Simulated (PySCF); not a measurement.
Order these species by their calculated properties.

All species are isolated and taken at one optimised geometry, non-relativistic unless stated. Electronic properties by PySCF.

Dipoles, sizes and rotational constants follow the conformer. The torsions of the flexible species, by atom-mapped SMILES:
- `[CH3:1][C:2]([SiH3:3])([SiH3:4])[CH2:5][F:6]`: C1–C2–C5–F6 180°
- `[CH3:1][C@@H:2]([CH2:3][F:4])[SiH2:5][SiH3:6]`: C1–C2–C3–F4 69°, C1–C2–Si5–Si6 -56°
- `[CH2:1]=[CH:2][C:3](=[CH2:4])[Si@@H:5]([PH2:6])[S:7][SiH3:8]`: C1–C2–C3–C4 172°, C2–C3–Si5–P6 62°, C3–Si5–S7–Si8 74°, H–P6–Si5–C3 106°, H–P6–Si5–C3 13°
- `[F:1][CH2:2][SiH2:3][CH2:4][CH2:5][SiH3:6]`: F1–C2–Si3–C4 -55°, C2–Si3–C4–C5 180°, Si3–C4–C5–Si6 -179°
- `[CH3:1][SiH2:2][CH2:3][C@@H:4]([F:5])[SiH3:6]`: C1–Si2–C3–C4 -77°, Si2–C3–C4–F5 54°
- `[CH2:1]=[CH:2][C@@H:3]1[O:4][C:5](=[O:6])[O:7][C@@H:8]1[O:9][SiH3:10]`: C1–C2–C3–O4 5°, O7–C8–O9–Si10 -16°
- `[F:1][C@@H:2]([Cl:3])[SiH2:4][CH2:5][C:6]([F:7])([F:8])[F:9]`: F1–C2–Si4–C5 -58°, C2–Si4–C5–C6 179°, Si4–C5–C6–F7 -60°
- `[CH3:1][SiH2:2][C:3](=[O:4])[O:5][C@@H:6]1[O:7][CH2:8][C:9]1=[O:10]`: C1–Si2–C3–O4 72°, Si2–C3–O5–C6 176°, C3–O5–C6–O7 -118°

The conformers of `O=CO/C=C\[C@H]1CO[SiH2]O1`, `C=CO/C=C\C(=C)[Si@H](C)P`, `CC[SiH2][Si@](C)(O)[SiH2]N`, `CCC[C@H]1CC[SiH2]C1` and `O=CO[Si@@H]1COCCC1=O` aren't listed.

(1) Rank by smallest rotational constant, lowest first (GFN2-xTB).
A. `[SiH2](C)C[C@H]([SiH3])F`
B. `FC[SiH2]CC[SiH3]`
C. `C[C@@H](CF)[SiH2][SiH3]`
D. `CC([SiH3])([SiH3])CF`
E. `C=C[C@@H]1OC(=O)O[C@@H]1O[SiH3]`
F. `C=CC(=C)[Si@@H](P)S[SiH3]`

(2) By how much do the two ends of that ranking differ?

(3) Rank by lowest triplet excitation (Tamm–Dancoff), highest first (TDA B3LYP/def2-SVPD at GFN2-xTB geometries).
A. `FC[SiH2]CC[SiH3]`
B. `F[C@@H](Cl)[SiH2]CC(F)(F)F`
C. `CC([SiH3])([SiH3])CF`
D. `C[C@@H](CF)[SiH2][SiH3]`

(4) Rank by HOMO–LUMO gap, lowest first (PBE0/pcSseg-1 at GFN2-xTB geometries).
A. `CC[SiH2][Si@](C)(O)[SiH2]N`
B. `O=CO[Si@@H]1COCCC1=O`
C. `C=CC(=C)[Si@@H](P)S[SiH3]`
D. `O=CO/C=C\[C@H]1CO[SiH2]O1`
E. `C=CO/C=C\C(=C)[Si@H](C)P`
F. `C=C[C@@H]1OC(=O)O[C@@H]1O[SiH3]`
G. `CCC[C@H]1CC[SiH2]C1`
H. `C[SiH2]C(=O)O[C@@H]1OCC1=O`

(5) Rank by HOMO energy, lowest first (PBE0/pcSseg-1 at GFN2-xTB geometries).
A. `CCC[C@H]1CC[SiH2]C1`
B. `C=CO/C=C\C(=C)[Si@H](C)P`
C. `O=CO/C=C\[C@H]1CO[SiH2]O1`
D. `C=C[C@@H]1OC(=O)O[C@@H]1O[SiH3]`
E. `O1CCC([Si@@H](C1)OC=O)=O`
F. `C[SiH2]C(=O)O[C@@H]1OCC1=O`
G. `C=CC(=C)[Si@@H](P)S[SiH3]`

(6) Give the two extremes of that set in hartree.

(7) Rank by static isotropic polarisability, highest first (B3LYP/def2-SVPD at GFN2-xTB geometries).
A. `F[C@@H](Cl)[SiH2]CC(F)(F)F`
B. `CC([SiH3])([SiH3])CF`
C. `C[C@@H](CF)[SiH2][SiH3]`
D. `C[SiH2]C[C@@H](F)[SiH3]`

(8) Rank by electronic spatial extent ⟨r²⟩ about the centre of nuclear charge, lowest first (B3LYP/def2-SVPD at GFN2-xTB geometries).
A. `[SiH3][SiH2][C@@H](C)CF`
B. `F[C@@H](Cl)[SiH2]CC(F)(F)F`
C. `CC([SiH3])([SiH3])CF`
D. `FC[SiH2]CC[SiH3]`
E. `C[SiH2]C[C@@H](F)[SiH3]`

(9) By how much do the two ends of that ranking differ?

Answers

(1) F (0.509 GHz), B (0.678 GHz), E (0.856 GHz), A (0.918 GHz), C (1.298 GHz), D (1.573 GHz).

(2) By 1.064 GHz, between `CC([SiH3])([SiH3])CF` and `C=CC(=C)[Si@@H](P)S[SiH3]`.

(3) C (6.70 eV), A (6.50 eV), D (6.28 eV), B (6.06 eV).

(4) E (5.32 eV), B (5.57 eV), C (5.86 eV), A (6.21 eV), H (6.39 eV), D (6.74 eV), F (7.94 eV), G (9.10 eV).

(5) D (-8.19 eV), A (-8.07 eV), F (-7.88 eV), C (-7.47 eV), G (-7.13 eV), E (-6.94 eV), B (-6.23 eV).

(6) `C=C[C@@H]1OC(=O)O[C@@H]1O[SiH3]`: -0.301 Eh; `C=CO/C=C\C(=C)[Si@H](C)P`: -0.229 Eh.

(7) C (95.5 au), D (93.9 au), B (92.4 au), A (80.1 au).

(8) C (984 bohr²), A (1073 bohr²), E (1315 bohr²), D (1638 bohr²), B (2083 bohr²).

(9) By 1099 bohr², between `F[C@@H](Cl)[SiH2]CC(F)(F)F` and `CC([SiH3])([SiH3])CF`.

Wall-clock times: TDDFT B3LYP/def2-SVPD (5 runs, 14 to 17 atoms), 51 to 72 s each; PBE0/pcSseg-1 NMR shielding (8 runs, 18 to 24 atoms), 43 s to 2.7 min each. They ran on one thread of various AMD EPYC, Arm Neoverse and Intel Xeon processors. This isn't a like-for-like benchmark. The hosts were shared with other jobs, which can slow a run.
